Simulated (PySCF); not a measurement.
**Two-component Hartree-Fock for Db⁹⁶⁺ (dubnium, charge +96)**

Start: [He] 2s2 2p5; 2p1/2 filled at m_j = -1/2, +1/2; 2p3/2 filled at m_j = -1/2, +1/2, +3/2. Calculated with PySCF 2.14 in an uncontracted even-tempered set (16 s from 110 bohr⁻², ratio 2.4; 14 p from 140 bohr⁻², ratio 2.4; 5 d from 460 bohr⁻², ratio 2.6; 4 f from 690 bohr⁻², ratio 2.6): generalised Hartree-Fock with the X2C-1e Hamiltonian and a Gaussian nucleus; one run each with spin-orbit coupling (SO) switched off, then screened by Boettger's factors.

| spinor shell | electrons | ε, spin-free (eV) | ε, screened SO (eV) | weight of nominal j (screened SO) | rms radius, screened SO (bohr) |
| --- | --- | --- | --- | --- | --- |
| 1s1/2 | 2 | -173698.9 | -173506.0 | 1.000 | 0.0122 |
| 2s1/2 | 2 | -42985.0 | -42930.6 | 1.000 | 0.0491 |
| 2p1/2 | 2 | -36208.5 | -42163.5 | 1.000 | 0.0404 |
| 2p3/2 | 3 | -36208.5 | -34339.8 | 1.000 | 0.0512 |

```
   quantity     spin-free   screened SO
E (hartree)  -23489.86859  -23728.29491
        M_J           3/2           3/2
       ⟨J²⟩         3.750         3.750
       ⟨L²⟩         2.000         2.143
       ⟨S²⟩         0.750         0.893
```

Each row is a mean over spinors that exchange with the open shell spreads, by up to 104.59 eV (2s1/2).

Breit and QED terms are absent; they matter most for the inner s and p1/2 levels.

Densities and radii are taken from the X2C orbitals without a picture-change correction, which distorts them close to the nucleus.

Without spin-orbit coupling the j labels of p, d and f shells carry no meaning; the spin-free column gives the mean over the occupied spinors of each nl shell.
